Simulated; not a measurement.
Relaxation of a periodic cell of 40 atoms, H$_{2}$CO$_{2}$ (packed as 8 HCOOH, density as packed 1.21 g/cm³ with natural masses), to a largest force component of 0.3 eV/Å in at most 15 steps.

These are results of DFT r2SCAN-D3(BJ), scalar-relativistic, plane waves, PAW, not measurements. Settings: accuracy low, cutoff 500 eV, k mesh 1x1x1, fermi-dirac smearing 0.02 eV, no spin polarisation.

```xyz
40
Lattice="7.9581 0.0000 0.0000 0.0000 7.9581 0.0000 0.0000 0.0000 7.9581" Properties=species:S:1:pos:R:3
O 4.636 4.350 8.567
C 4.051 4.419 7.351
O 4.106 5.371 6.604
H 5.092 5.208 8.696
H 3.520 3.481 7.149
O 3.627 8.011 2.322
C 2.830 7.593 3.329
O 3.218 7.216 4.414
H 4.546 7.941 2.657
H 1.782 7.649 3.012
O 6.157 2.272 8.841
C 6.250 1.828 7.569
O 5.352 1.303 6.946
H 5.239 2.080 9.129
H 7.261 2.016 7.191
O -0.146 4.306 1.316
C 0.614 5.401 1.102
O 1.762 5.387 0.711
H 0.418 3.536 1.093
H 0.033 6.300 1.336
O 2.616 4.075 2.942
C 2.327 2.775 3.164
O 1.324 2.367 3.710
H 1.863 4.586 3.307
H 3.138 2.150 2.773
O 6.557 5.485 5.834
C 7.335 6.585 5.746
O 8.545 6.592 5.819
H 7.169 4.731 5.966
H 6.702 7.468 5.597
O 1.097 1.345 1.269
C 1.326 0.735 0.086
O 2.349 0.156 -0.214
H 1.910 1.217 1.801
H 0.446 0.844 -0.557
O 4.508 3.035 4.581
C 5.327 3.756 3.785
O 6.197 3.294 3.079
H 4.769 2.098 4.460
H 5.081 4.821 3.878
```

Q: Where does it end, and by what steps?

A: It did not converge within its limit. Limits of this set-up: coarse k mesh, low accuracy level. After 14 steps the energy has fallen by 4.065 eV; H35 moved furthest, 2.00 Å.

| step | energy less start (eV) | largest force component (eV/Å) | accepted |
| --- | --- | --- | --- |
| 0 | 0.0000 | 1.746 | yes |
| 1 | -0.8189 | 0.789 | yes |
| 2 | -1.2734 | 0.682 | yes |
| 3 | -1.5671 | 0.679 | yes |
| 4 | -1.8721 | 1.127 | yes |
| 5 | -2.1345 | 1.494 | yes |
| 6 | -2.4534 | 1.126 | yes |
| 7 | -2.7642 | 0.550 | yes |
| 8 | -3.0567 | 0.583 | yes |
| 9 | -3.3156 | 0.576 | yes |
| 10 | -3.5153 | 0.887 | yes |
| 11 | -3.6872 | 0.926 | yes |
| 12 | -3.8243 | 1.309 | yes |
| 13 | -3.9638 | 0.488 | yes |
| 14 | -4.0645 | 0.411 | yes |

```xyz
40
Lattice="7.9581 0.0000 0.0000 0.0000 7.9581 0.0000 0.0000 0.0000 7.9581" Properties=species:S:1:pos:R:3
O 4.156 4.022 8.624
C 3.600 4.561 7.517
O 3.896 5.633 7.065
H 4.836 4.647 8.939
H 2.865 3.864 7.099
O 3.572 8.831 2.767
C 3.442 7.708 3.525
O 4.365 7.088 3.967
H 4.524 9.077 2.734
H 2.370 7.473 3.665
O 6.446 2.284 8.155
C 6.977 1.792 7.026
O 6.359 1.193 6.181
H 5.471 2.197 8.122
H 8.058 1.996 6.977
O -1.174 4.898 1.601
C -0.151 5.543 1.017
O 0.782 5.015 0.472
H -1.052 3.933 1.487
H -0.256 6.634 1.165
O 1.892 4.723 3.703
C 1.663 3.485 4.041
O 0.919 3.121 4.940
H 1.342 5.343 4.272
H 2.223 2.775 3.424
O 7.009 4.747 5.795
C 7.259 5.998 5.497
O 8.281 6.394 4.951
H 7.776 4.167 5.505
H 6.451 6.672 5.800
O 1.832 0.422 0.569
C 2.493 0.442 -0.603
O 3.515 1.052 -0.803
H 2.402 0.894 1.209
H 1.964 -0.189 -1.339
O 4.499 2.921 5.088
C 5.018 3.336 3.937
O 5.673 2.655 3.171
H 4.863 2.039 5.320
H 4.771 4.396 3.779
```

Run time: 2.1 min on 2 threads of Intel(R) Xeon(R) 6975P-C (Granite Rapids), on a shared host, peak memory 0.92 GiB.
